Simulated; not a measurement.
Program: an electronic-structure code.

The input (input.yaml):

```yaml
crystal:
  lattice:
    - [5.727565, 0.0, 0.0]
    - [4.295674, 7.440325, 0.0]
    - [0.0, 0.0, 18.676537]
  atoms:
    - { symbol: Al, position: [0.1666667, 0.1111111, 0.0535431] }
    - { symbol: Al, position: [0.6666667, 0.1111111, 0.0535431] }
    - { symbol: Al, position: [0.1666667, 0.4444444, 0.0535431] }
    - { symbol: Al, position: [0.6666667, 0.4444444, 0.0535431] }
    - { symbol: Al, position: [0.1666667, 0.7777778, 0.0535431] }
    - { symbol: Al, position: [0.6666667, 0.7777778, 0.0535431] }
    - { symbol: Al, position: [-0.1666667, 0.2222222, 0.1787413] }
    - { symbol: Al, position: [0.3333333, 0.2222222, 0.1787413] }
    - { symbol: Al, position: [-0.1666667, 0.5555556, 0.1787413] }
    - { symbol: Al, position: [0.3333333, 0.5555556, 0.1787413] }
    - { symbol: Al, position: [-0.1666667, 0.8888889, 0.1787413] }
    - { symbol: Al, position: [0.3333333, 0.8888889, 0.1787413] }
    - { symbol: Al, position: [0.0, 0.0, 0.3039395] }
    - { symbol: Al, position: [0.5, 0.0, 0.3039395] }
    - { symbol: Al, position: [0.0, 0.3333333, 0.3039395] }
    - { symbol: Al, position: [0.5, 0.3333333, 0.3039395] }
    - { symbol: Al, position: [0.0, 0.6666667, 0.3039395] }
    - { symbol: Al, position: [0.5, 0.6666667, 0.3039395] }
    - { symbol: Si, position: [0.0163316, 0.1609876, 0.5393173] }
    - { symbol: H, position: [-0.1891391, 0.104566, 0.5512039] }
    - { symbol: H, position: [0.3064291, 0.024012, 0.5512039] }
    - { symbol: H, position: [-0.0682954, 0.3543848, 0.5512039] }
basis:
  ecutwfc: 420.0
kpoints:
  mp_grid: { grid: [3, 2, 1] }
hamiltonian:
  xc: pbe
  dispersion: d3bj
  pseudopotentials: { kind: paw, paw: { folder: soft_1 } }
scf:
  occupations: { method: fermi_dirac, width: 0.05 }
  lower_state_search: "off"
  max_iter: 94
md:
  timestep: 0.5
  n_steps: 25
  ensemble: nve
  initial_velocities: zero
  seed: 985379
  initial_site_velocities:
    - { site: 18, velocity: [0.0, 0.0, -0.111383] }
    - { site: 19, velocity: [0.0, 0.0, -0.111383] }
    - { site: 20, velocity: [0.0, 0.0, -0.111383] }
    - { site: 21, velocity: [0.0, 0.0, -0.111383] }
  constraints: [{ sites: [0, 1, 2, 3, 4, 5] }]
  friction: 0.01
```

Run as:

```bash
$ dft run input.yaml --threads 1 --pin off --max-ram 3072MiB --backend cpu --events-out ev --progress --plain --runs-dir out
```

Problem. Does this input run?

Solution. The program refused the input.

```
Error: invalid value for `md.friction`: only applies to ensemble: nvt_langevin or npt_langevin — drop it or switch ensemble
```

The PBE-D3(BJ) dynamics run behind this (22 atoms in its input) lasted 0.04 s of wall time on one thread of Arm Neoverse N1. The host was shared with other jobs. The program was a development build.
